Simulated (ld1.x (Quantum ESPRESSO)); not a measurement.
# Pseudopotential generation for Es (Z = 99): TM, BP86, scalar-relativistic.

```
Element                 : einsteinium (Es)
Generator               : ld1.x (Quantum ESPRESSO) 7.5
Type                    : norm-conserving Troullier–Martins (Kleinman–Bylander form)
Functional              : BP86
Relativity              : scalar-relativistic
Frozen core             : [Xe] 4f14 5d10
Valence charge          : 21
Reference configuration : 5f11 6s2 6p6 6d0 7s2 7p0
Partial waves           : 6s (bound): rc 2.30 bohr; 6d (bound, empty): rc 4.15 bohr; 5f (bound): rc 1.40 bohr; 6p (bound): rc 2.50 bohr
Local potential         : the p channel
Core correction         : Bessel-smoothed model core, default radius (core density twice the valence density)
```

Occupied shells without a wave of their own: 7s. They enter only through the test configuration that unscreens the potential, and ld1.x also counts them in the model core charge.

All-electron outer shells of the reference configuration (BP86, scalar-relativistic, ld1.x):

| shell | level (eV) | outermost node (bohr) | outermost maximum (bohr) |
| --- | --- | --- | --- |
| 5p | -272.28 | 0.36 | 0.62 |
| 5d | -131.59 | 0.38 | 0.69 |
| 6s | -58.29 | 0.67 | 1.17 |
| 6p | -24.65 | 0.77 | 1.43 |
| 5f | -4.64 | 0.38 | 0.84 |
| 7s | -4.18 | 1.53 | 3.21 |
| 7p | -0.92 | 2.02 | 4.98 |
| 6d | -0.76 | 0.93 | 2.44 |

Task: Does this generation succeed?

Result: No. ld1.x (Quantum ESPRESSO) 7.5 stopped with "run_pseudo: Errors in PS-KS equation": the pseudo-atom solver did not find the valence states with the expected number of nodes, which is the usual sign of a ghost state. Before that it printed "Warning: n=4, l=3 expected 0 nodes, found 1".

The run behind this lasted 1.2 s of wall time on one thread (processor not recorded).
